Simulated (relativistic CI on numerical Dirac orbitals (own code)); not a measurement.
**What each ingredient does to the levels of Cm LI**

Base calculation: Dirac-Coulomb-Breit CI, KLI orbitals optimised for each configuration, model QED (radiative potential, 1s self-energy scaled to tabulated hydrogen-like ionisation energies), unscaled Slater integrals.

Configuration list (outside the closed core [Ar] 3d10): 4s²4p⁶4d¹⁰, 4s²4p⁶4d⁹4f, 4s²4p⁵4d¹⁰4f, 4s4p⁶4d¹⁰4f, 4s²4p⁶4d⁹5s, 4s²4p⁶4d⁹5p, 4s²4p⁶4d⁹5d, 4s²4p⁵4d¹⁰5s, 4s²4p⁶4d⁹5f, 4s²4p⁵4d¹⁰5p, 4s²4p⁶4d⁹5g, 4s²4p⁶4d⁹6s, 4s²4p⁵4d¹⁰5d, 4s4p⁶4d¹⁰5s, 4s²4p⁶4d⁹6p, 4s²4p⁵4d¹⁰5f, 4s²4p⁶4d⁹6d, 4p⁶4d¹⁰4f², 4p⁶4d⁹4f³, 4p⁵4d¹⁰4f³, 4p⁶4d⁹4f²5s, 4p⁶4d⁹4f²5p, 4p⁶4d⁹4f²5d. Double excitations out of closed p, d and f shells are left out; levels of such configurations are missing from the list, as are those of other unlisted configurations, and high levels can miss mixing partners. These lack a partner that the ground configuration has and come out too high: 4s²4p⁵4d¹⁰5s, 4s²4p⁶4d⁹5f, 4s²4p⁵4d¹⁰5p, 4s²4p⁶4d⁹5g, 4s²4p⁶4d⁹6s.

The lowest level and the first level of each name with at least 55 % of one term (blank where a level has no safe partner in the second run):

| Level | Base (eV) | Shift (eV) |
| --- | --- | --- |
| 4s²4p⁶4d¹⁰ ¹S0 | 0.00 | 0.00 |
| 4s²4p⁶4d⁹4f ³P°0 | 298.06 | +1.52 |
| 4s²4p⁶4d⁹4f ³P°1 | 303.03 | +1.14 |
| 4s²4p⁶4d⁹4f ³F°3 | 313.72 | -0.03 |
| 4s²4p⁶4d⁹4f ³H°6 | 325.40 | +0.67 |
| 4s²4p⁶4d⁹4f ³F°4 | 332.90 | -0.04 |
| 4s²4p⁶4d⁹4f ³G°5 | 335.47 | -0.32 |
| 4s²4p⁶4d⁹4f ³D°1 | 346.68 | -0.26 |
| 4s²4p⁶4d⁹4f ³H°4 | 374.51 | +0.52 |
| 4s²4p⁶4d⁹4f ³G°3 | 385.29 | -0.53 |
| 4s²4p⁶4d⁹4f ¹P°1 | 426.87 | -5.97 |
| 4s²4p⁵4d¹⁰4f ³D1 | 652.95 | +0.98 |
| 4s²4p⁵4d¹⁰4f ³G4 | 660.06 | +0.22 |
| 4s²4p⁵4d¹⁰4f ³D2 | 660.36 | +0.37 |
| 4s²4p⁵4d¹⁰4f ³G5 | 676.72 | +0.48 |
| 4s²4p⁵4d¹⁰4f ³F4 | 686.38 | -0.47 |
| 4s²4p⁵4d¹⁰4f ¹D2 | 688.56 | -0.81 |
| 4s²4p⁶4d⁹5s ³D3 | 854.15 | +0.13 |
| 4s²4p⁶4d⁹5s ¹D2 | 855.82 | -0.03 |
| 4s²4p⁶4d⁹5s ³D1 | 922.23 | +0.12 |
| 4s²4p⁶4d⁹5s ³D2 | 923.38 | -0.02 |
| 4s²4p⁶4d⁹5p ³F°2 | 1004.30 | +0.18 |

At this charge energies of transitions that change n are usually good to better than 1 %, and those within a shell (Δn = 0) to a few per cent.

One thing was changed in a second run, which moved the levels as shown. Which?
A. valence Slater integrals scaled by 0.9
B. Breit term removed
C. QED terms removed
D. configuration mixing switched off

A. Valence Slater integrals scaled by 0.9. Scaling acts on the splittings between terms and on the mixing, and leaves the fine structure of pure LS terms nearly alone; in jj coupling it moves the levels of one term differently.

LS names give the leading component of a level, which can be under half, so a name can repeat, a term be missing and a line seem to break the LS rules.

Cost: of two timed runs behind this, the shorter took 3.1 s of wall time and the longer 3.3 s, on one thread of Intel Xeon 6975P-C (Granite Rapids). The hosts were shared with other jobs, which can slow a run.
